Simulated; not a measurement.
Reactions of `O[SiH2][SiH](F)F`.

Computed with an electronic-structure code on PBE0-D4/def2-TZVP structures; ΔE is electronic, products minus reactants. CBS: MP2 limit from def2 TZ/QZ plus the TZ coupled-cluster correction, frozen cores. This one scheme is used for every species. Functionals use def2-TZVPP. Open shells (•) are unrestricted, without spin–orbit coupling. One conformer a species, not always the lowest.

| reaction | CCSD/CBS(def2) (eV) | PBE-D4 (eV) | r2SCAN-D4 (eV) |
| --- | --- | --- | --- |
| `O[SiH2][SiH](F)F` → `F[SiH]F`• + `O[SiH2]`• | 3.47 | 3.27 | 3.20 |
| `O[SiH2][SiH](F)F` + H₂ → `O[SiH2][SiH2]F` + H–F | 1.28 | 1.28 | 1.40 |
| `O[SiH2][SiH](F)F` → `O[Si](F)(F)[SiH3]` | -0.53 | -0.51 | -0.55 |
| `O[SiH2][SiH](F)F` → `O[SiH]` + `F[SiH2]F` | 1.64 | 1.78 | 1.88 |
| `O[SiH2][SiH](F)F` + `NCS` → `NCS[SiH2]O` + `F[SiH2]F` | -1.06 | -0.98 | -1.09 |
| `O[SiH2][SiH](F)F` + H–F → `F[SiH2][SiH](F)F` + H₂O | -0.43 | -0.38 | -0.42 |
| `O[SiH2][SiH](F)F` + `CN[SiH2]O` → `CN([SiH2]O)[SiH2]O` + `F[SiH2]F` | -0.98 | -0.73 | -0.91 |
| `O[SiH2][SiH](F)F` + `S[SiH](Cl)Cl` → `O[SiH2]S[SiH](Cl)Cl` + `F[SiH2]F` | -1.06 | -0.94 | -1.04 |
| `O[SiH2][SiH](F)F` + CH₄ → `C[SiH](F)[SiH2]O` + H–F | 1.52 | 1.41 | 1.55 |

**Question.** Give the CCSD(T)/CBS values in the same order. (Best estimate.)

**Answer.** The calculation gave: 3.52, 1.30, -0.53, 1.66, -1.08, -0.41, -0.99, -1.09, 1.49 eV.

Largest T1 diagnostic: 0.016, for `O[SiH]`.

Wall times of runs on species here (2 to 15 atoms): PBE-D4/def2-TZVPP single point (19 runs), 0.1 to 14 s each on 2 to 4 threads, plus one NVIDIA H100 GPU for 2 of the runs; PBE0-D4/def2-TZVP vibrational analysis (15 runs), 0.15 s to 11 min each on 2 to 4 threads, plus one NVIDIA H100 GPU for one of the runs. They ran on various AMD EPYC, Arm Neoverse and Intel Xeon processors (where recorded). Some hosts and some GPUs were shared, and the program was a development build.
